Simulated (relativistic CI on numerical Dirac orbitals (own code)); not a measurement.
**Es41+: sensitivity of the levels to the model**

Base calculation: Dirac-Coulomb-Breit CI, KLI orbitals optimised for each configuration, model QED, unscaled Slater integrals.

CI space (outside the closed core [Ar] 3d10): 4s²4p⁶4d¹⁰4f¹², 4s²4p⁶4d⁹4f¹³, 4s²4p⁶4d¹⁰4f¹¹5s, 4s²4p⁶4d⁸4f¹⁴, 4s²4p⁶4d¹⁰4f¹⁰5s², 4s²4p⁶4d¹⁰4f¹¹5p, 4s²4p⁵4d¹⁰4f¹³, 4s²4p⁶4d¹⁰4f¹⁰5s5p, 4s²4p⁶4d⁹4f¹²5s, 4s4p⁶4d¹⁰4f¹³, 4s²4p⁴4d¹⁰4f¹⁴, 4s²4p⁶4d¹⁰4f¹¹5f, 4s²4p⁶4d⁸4f¹³5s, 4s²4p⁶4d¹⁰4f¹¹6p, 4p⁶4d¹⁰4f¹⁴, 4s4p⁶4d⁹4f¹⁴. Levels of other configurations are missing.

Variants: (1) configuration mixing switched off; (2) non-relativistic limit. Shifts of the energy above 4s²4p⁶4d¹⁰4f¹² ³H6, in cm⁻¹, for the lowest level and the first level of each name with at least 55 % of one term (blank where a level changes its place among those of its configuration and J or its character, or is not in the variant):

```csv
Level,Base,Δ(1),Δ(2)
4s²4p⁶4d¹⁰4f¹² ³H6,0,0,0
4s²4p⁶4d¹⁰4f¹² ³F4,13878,+1706,
4s²4p⁶4d¹⁰4f¹² ³H5,142718,-68,-142718
4s²4p⁶4d¹⁰4f¹² ³P0,150048,+7460,-52309
4s²4p⁶4d¹⁰4f¹² ³F3,164624,+1394,-144314
4s²4p⁶4d¹⁰4f¹² ³P2,211532,+2898,
4s²4p⁶4d¹⁰4f¹² ¹I6,225727,+174,-131144
4s²4p⁶4d¹⁰4f¹² ³P1,243825,+3982,-146087
4s²4p⁶4d¹⁰4f¹² ³H4,300085,+589,
4s²4p⁶4d¹⁰4f¹² ¹S0,459222,+9609,-238650
4s²4p⁶4d¹⁰4f¹¹5s ⁵I°8,2277374,+240,+1735068
4s²4p⁶4d¹⁰4f¹¹5s ³I°7,2297105,+242,
4s²4p⁶4d¹⁰4f¹¹5s ³D°3,2396489,+4561,
4s²4p⁶4d¹⁰4f¹¹5s ⁵I°7,2421880,+222,
```

At this charge energies of transitions that change n are usually good to better than 1 %, and those within a shell (Δn = 0) to a few per cent.

Ionisation energy from the two ground configurations alone: base 1967.23 eV. The NIST ASD value (theoretical) is 1870 eV. The gap of more than 2 % comes from missing correlation, or from a tabulated value that is itself an estimate.

LS names give the leading component of a level, which can be under half, so a name can repeat, a term be missing and a line seem to break the LS rules.

Time and hardware: 3 timed runs behind this needed 1.2 to 1.8 s of wall time each, on one thread (processor not recorded).
